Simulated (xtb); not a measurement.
The xtb input:
```
$ xtb mol.xyz --gfn 2 --chrg -1 --opt vtight --json

# file mol.xyz
5

C      0.04240737     0.12409911     0.01086514
S      0.02388577    -1.68172540     0.01272018
H     -1.04807037     0.50520486    -0.00903958
H      0.42807513     0.55307224     0.89236858
H      0.52568020     0.58565761    -0.83765396
```

Problem. Estimate the total energy at the end of the optimisation that GFN2-xTB run with xtb 6.7.1 returns for this input.

Solution. -7.103263 Ha

Problem. Give the HOMO-LUMO gap at the level GFN2-xTB.

Solution. 4.31 eV
